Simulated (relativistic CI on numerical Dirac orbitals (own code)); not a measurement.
# Bk⁹³⁺: sensitivity of the levels to the model

Base calculation: Dirac-Coulomb-Breit CI, separate exchange-only KLI orbitals for each configuration, QED by a radiative potential, unscaled Slater integrals.

Configurations in the expansion (outside the closed core 1s2): 2s², 2s2p, 2p², 2p3s, 2p3p, 2s3s, 2s3p, 2s3d, 2s4s, 2s4p, 2s4d, 2s4f, 3s², 3s3p, 3p². Levels of other configurations are missing.

Variants: (1) P86 correlation estimate; (2) Breit term removed. Shifts of the energy above 2s² ¹S0, in eV, for the lowest level and the first level of each name with at least 55 % of one term (blank where a level changes its place among those of its configuration and J or its character, or is not in the variant):

| Level | Base | Δ(1) | Δ(2) |
| --- | --- | --- | --- |
| 2s² ¹S0 | 0.0 | 0.0 | 0.0 |
| 2s2p ³P°0 | 289.0 | -0.3 | -49.3 |
| 2s2p ³P°1 | 330.1 | -0.3 | -34.4 |
| 2p² ³P0 | 787.0 | -0.5 | -103.0 |
| 2s2p ³P°2 | 5656.7 | -0.3 | +22.3 |
| 2s2p ¹P°1 | 5789.8 | -0.3 | +12.8 |
| 2p² ³P1 | 6085.4 | -0.5 | -36.9 |
| 2p² ¹D2 | 6100.4 | -0.5 | -17.3 |
| 2p² ³P2 | 11480.8 | -0.5 | +29.9 |
| 2p² ¹S0 | 11580.6 | -0.5 | +7.2 |
| 2s3s ³S1 | 21256.4 | +1.0 | +40.0 |
| 2s3s ¹S0 | 21314.4 | +1.0 | +35.1 |
| 2s3p ³P°1 | 21381.3 | +1.1 | +28.7 |
| 2s3p ³P°0 | 21385.3 | +1.1 | +21.2 |
| 2p3s ³P°0 | 21601.7 | +0.7 | -9.5 |
| 2p3s ³P°1 | 21604.9 | +0.7 | -4.9 |
| 2p3p ³D1 | 21672.4 | +0.8 | -15.2 |
| 2p3p ³P0 | 21766.0 | +0.8 | -25.3 |
| 2s3p ³P°2 | 22978.1 | +1.1 | +41.5 |
| 2s3p ¹P°1 | 22988.6 | +1.1 | +41.1 |
| 2s3d ³D1 | 23021.3 | +1.2 | +44.9 |
| 2s3d ³D2 | 23025.6 | +1.2 | +51.7 |

At this charge energies of transitions that change n are usually good to better than 1 %, and those within a shell (Δn = 0) to a few per cent.

Ionisation energy from the two ground configurations alone: base 36952 eV; Breit term removed 37003.5 eV. The NIST ASD value (theoretical) is 37000 eV.

LS names give the leading component of a level, which can be under half, so a name can repeat, a term be missing and a line seem to break the LS rules.

Run times: 3 timed runs behind this needed 0.2 to 0.63 s of wall time each, on one thread (processor not recorded).
